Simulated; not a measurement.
Values are calculated unless marked as measured or tabulated.
Species: the polonium ion Po3+. Configuration: [Hg] 6p1.

Level of theory: scalar-relativistic Kohn-Sham, exchange-only B88, spin-polarised, spherical densities, finite nucleus; open shells are filled with parallel spins first (spin-orbit coupling, left out, can overturn this in heavy ions); Fermi nuclear charge, rms radius 5.5628 fm (a radial shooting solver on a logarithmic mesh with Libxc functionals).

Energy parts (Ry):
| part | energy |
|---|---|
| total | -44360.3596 |
| kinetic | 50468.0318 |
| electron-nucleus | -110828.3676 |
| Hartree | 16796.8269 |
| exchange | -796.8506 |

Orbitals (lengths in bohr, moments of r in powers of bohr; <r^-3> diverges for s and p1/2; r(max) is where P^2 peaks):
| orbital | occ. | eigenvalue (Ry) | <1/r> | <r^-3> | <r> | r(max) |
|---|---|---|---|---|---|---|
| 1s up | 1 | -6853.546 | 105.2 | - | 0.01554 | 0.009481 |
| 1s down | 1 | -6853.545 | 105.2 | - | 0.01554 | 0.009481 |
| 2s up | 1 | -1238.762 | 24.73 | - | 0.06539 | 0.05526 |
| 2s down | 1 | -1238.761 | 24.73 | - | 0.06539 | 0.05526 |
| 2p up | 3 | -1057.471 | 21.54 | 32580 | 0.05967 | 0.04622 |
| 2p down | 3 | -1057.470 | 21.54 | 32580 | 0.05967 | 0.04622 |
| 3s up | 1 | -302.1931 | 9.161 | - | 0.1687 | 0.1559 |
| 3s down | 1 | -302.1923 | 9.161 | - | 0.1687 | 0.1559 |
| 3p up | 3 | -250.5543 | 8.241 | 7627 | 0.1711 | 0.1565 |
| 3p down | 3 | -250.5533 | 8.241 | 7627 | 0.1711 | 0.1565 |
| 3d up | 5 | -199.3603 | 7.719 | 911.5 | 0.1551 | 0.1275 |
| 3d down | 5 | -199.3594 | 7.719 | 911.5 | 0.1551 | 0.1275 |
| 4s up | 1 | -71.82603 | 3.958 | - | 0.3701 | 0.3496 |
| 4s down | 1 | -71.82449 | 3.958 | - | 0.3701 | 0.3496 |
| 4p up | 3 | -54.90197 | 3.546 | 1902 | 0.3954 | 0.3696 |
| 4p down | 3 | -54.90030 | 3.546 | 1902 | 0.3954 | 0.3696 |
| 4d up | 5 | -35.76985 | 3.193 | 202.4 | 0.4143 | 0.3748 |
| 4d down | 5 | -35.76797 | 3.193 | 202.4 | 0.4143 | 0.3748 |
| 4f up | 7 | -14.76630 | 2.814 | 42.13 | 0.4290 | 0.3345 |
| 4f down | 7 | -14.76419 | 2.814 | 42.13 | 0.4290 | 0.3345 |
| 5s up | 1 | -14.66277 | 1.694 | - | 0.8091 | 0.7527 |
| 5s down | 1 | -14.65826 | 1.694 | - | 0.8091 | 0.7528 |
| 5p up | 3 | -9.83866 | 1.455 | 375.9 | 0.9203 | 0.8390 |
| 5p down | 3 | -9.83363 | 1.456 | 376.1 | 0.9198 | 0.8391 |
| 5d up | 5 | -4.46668 | 1.122 | 27.73 | 1.168 | 0.9968 |
| 5d down | 5 | -4.45171 | 1.127 | 27.95 | 1.162 | 0.9961 |
| 6s up | 1 | -3.16336 | 0.6616 | - | 1.942 | 1.751 |
| 6s down | 1 | -3.09029 | 0.6683 | - | 1.928 | 1.738 |
| 6p up | 1 | -2.18041 | 0.5309 | 48.93 | 2.381 | 2.128 |
| 6p down | 0 | -2.09031 | 0.5334 | 49.86 | 2.378 | 2.112 |
| 7s up | 0 | -1.21729 | 0.3109 | - | 4.132 | 3.936 |
| 5f up | 0 | -0.86635 | 0.3816 | 0.4700 | 3.321 | 2.743 |

The highest occupied level is 6p up at -29.666 eV. Summed over all electrons, <r^2> = 44.46 bohr^2, which gives a Langevin (diamagnetic) susceptibility term of -35.2 x 10^-6 cm^3/mol. Spin moment in Bohr magnetons: 1. The density falls to 0.001 e/bohr^3 at r = 3.70 bohr. The spin density at the nucleus is -12.80 e/bohr^3 (1s -0.51, 2s 0.18, 3s 0.17, 4s 0.04, 5s 0.29, 6s -12.98). For comparison, the ionisation energy in NIST's Atomic Spectra Database is 36 eV (theoretical). In exact Kohn-Sham theory the highest level is minus the ionisation energy, but local and semilocal functionals leave it too shallow, through self-interaction and a potential that decays too fast; potentials with the right tail come closer.

Run on one thread of a shared host, so times are rough (Arm Neoverse V2): 0.29 s of CPU time, 0.29 s wall, 15 iterations on 2297 mesh points.
